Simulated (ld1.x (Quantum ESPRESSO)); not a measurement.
Results of a calculation; reference values are marked as such.
Hardness and transferability of assorted potentials

Generated with ld1.x 7.5 (TM, RRKJ, ultrasoft, PAW), atompaw 4.2 or ONCVPSP 4.0.1. The cutoff is in Ry: for ld1.x and atompaw files where the sum of valence levels is converged to 10 mRy in a Bessel basis, for ONCV files where the hardest occupied wave has 1 mHa per electron of residual kinetic energy. The error is the largest all-electron minus pseudo excitation energy over each file’s own test configurations (ionisations up to +4, promotions, holes and added fractions of an electron), all of which were solved. The labels leave out finer settings (local radius, basis sizes, second energies), which also bear on the numbers. Spin-polarised tests are not counted. The rows are a selection from randomly drawn settings: files with unsolved tests, undetermined cutoffs or missed reference levels are left out.

A true bound ghost makes a file unfit for plane-wave use even where its test errors are small: the radial tests pick states by their node count and pass the ghost by.

| element | potential | cutoff (Ry) | largest error (meV) | bound ghosts |
| --- | --- | --- | --- | --- |
| N | RRKJ, PBE, non-relativistic, rc 1.00/1.10/1.16 (spd), local d, core correction yes, reference 2s2 2p3 | 80 | +614 | none |
| F | TM, PBEsol, scalar-relativistic, rc 1.12/2.36/2.36 (spd), local p, core correction no, reference 2s2 2p5 | 55 | +4808 | none |
| P | TM, BLYP, scalar-relativistic, rc 1.65/1.70 (sp), local s, core correction no, reference 3s2 3p2.5 | 25 | +452 | none |
| Tc | TM, PBE, scalar-relativistic, rc 2.75/3.90/2.20 (spd), local s, core correction yes, reference 4d5 5s2 5p0 | 40 | -239 | none |
| Sb | TM semilocal, LDA (PZ), scalar-relativistic, rc 2.05/1.75/1.85 (spd), local s, core correction yes, reference 5s2 5p3 | 35 | -497 | none |

Problem. Fill in the row for Ag: TM, PBE, scalar-relativistic, rc 2.55/2.50/1.55 (spd), local p, core correction yes, reference 4d10 5s1 5p0.

Solution. cutoff 70 Ry, largest error -2411 meV, bound ghosts: none.

Problem. Fill in the row for Np: TM, PBE, scalar-relativistic, rc 2.60/2.60/2.60/1.05 (spdf), local d, core correction no, reference 5f4 6p6 6d1 7s2 7p0.

Solution. cutoff 160 Ry, largest error -352 meV, bound ghosts: s.

Problem. Fill in the row for P: TM, PBE, scalar-relativistic, rc 1.50/1.45 (sp), local p, core correction yes, reference 3s2 3p3.

Solution. cutoff 35 Ry, largest error +166 meV, bound ghosts: none.

Time and hardware: 8 timed runs behind this took 0.7 to 2.8 s of wall time each (median 1.3 s), on one thread (processor not recorded).
